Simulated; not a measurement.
One change: `C[N](C)[Cd][SH]` becomes `C[Si]N(C)C`.

PBE0-D4/def2-TZVP geometries, multiplicity 1. Each molecule was computed in one conformer, which needn't be the lowest.

Elements past krypton have def2 core potentials.

```csv
property,`C[N](C)[Cd][SH]`
HOMO–LUMO gap (PBE/def2-TZVPP) / eV,2.81
size of the dipole moment (B3LYP/def2-TZVPP) / D,1.25
LUMO energy (PBE0/def2-TZVPP) / eV,-0.96
LUMO energy (ωB97M-V/def2-TZVPP) / eV,0.69
LUMO energy (PBE/def2-TZVPP) / eV,-1.79
size of the dipole moment (PBE/def2-TZVPP) / D,1.33
```

(1) What does the change do to each property? (An estimate is asked.)

## Answers

(1) Computed: 
| property | `C[Si]N(C)C` | shift |
| --- | --- | --- |
| HOMO–LUMO gap (PBE/def2-TZVPP) / eV | 2.91 | 0.10 |
| size of the dipole moment (B3LYP/def2-TZVPP) / D | 2.03 | 0.78 |
| LUMO energy (PBE0/def2-TZVPP) / eV | -1.12 | -0.16 |
| LUMO energy (ωB97M-V/def2-TZVPP) / eV | 0.79 | 0.10 |
| LUMO energy (PBE/def2-TZVPP) / eV | -1.91 | -0.12 |
| size of the dipole moment (PBE/def2-TZVPP) / D | 2.19 | 0.86 |

With PBE0 the HOMO falls by 0.09 eV and the LUMO falls by 0.16 eV, so the gap narrows by about 0.07 eV. PBE moves the HOMO by -0.21 eV and ωB97M-V by 0.06 eV. Dipoles are sizes alone; their direction can turn.

B3LYP here is the variant with VWN-RPA as its local correlation; programs differ in this.

Positive LUMOs are unbound, so they and the gaps depend on the basis.

Wall times of runs on species here (12 to 14 atoms): PBE0-D4/def2-TZVPP single point (2 runs), 3.3 to 3.4 s each on 2 to 4 threads, plus one NVIDIA H100 GPU for one of the runs; PBE0-D4/def2-TZVP vibrational analysis, 3.1 min on 4 threads. They ran on AMD EPYC 7R13 or Arm Neoverse V2. The hosts and some GPUs were shared with other jobs. The program was a development build.
